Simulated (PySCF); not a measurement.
**AtO from Hartree–Fock to correlated methods**

State: ²Π (doublet), unpaired electrons π ↑. Set-up: PySCF, scalar-relativistic core potentials, basis sets At def2-SVPD with ECP60, O def2-SVPD. De refers to At + O in their high-spin ground configurations, without counterpoise correction. The functionals are run spin-unrestricted. A positive dipole means At(−)O(+).

```
       Level  Re (Å)  ωe (cm⁻¹)  De (eV)  μ (D)
        ROHF   2.070        615   -0.315  -2.44
    ROHF-MP2   2.078        546     1.57    n/a
ROHF-SCS-MP2   2.090        536     1.49    n/a
         PBE   2.039        613     2.81  -3.05
        BP86   2.041        611     2.77  -3.00
      r²SCAN   2.032        610     2.29  -2.85
       B3LYP   2.039        600     2.16  -2.93
        PBE0   2.024        610     2.05  -2.83
   BHandHLYP   2.045        578     1.38  -2.59
     LC-ωPBE   2.011        595     1.79  -2.89
```

The bond length runs from 2.011 Å (LC-ωPBE) to 2.090 Å (ROHF-SCS-MP2). De spans -0.32 eV (ROHF, mean field) to 2.81 eV (PBE, GGA).

Correlated steps freeze 5 core orbitals. Correlated levels converge slowly with the basis: in double zeta they bind strong bonds too weakly, by up to about 1 eV, and carry superposition errors of some tenths. These are scalar-relativistic numbers at best; spin–orbit coupling would shift them, the dissociation energy most. A negative De means that the minimum lies above the separated atoms at that level. The state was picked by a PBE0 search and need not be the measured ground state.

The whole job (state search and all levels along the bond) took about 2.1 min on 1 thread of AMD EPYC 7R43 64-Core (shared host), peak memory 0.8 GiB.
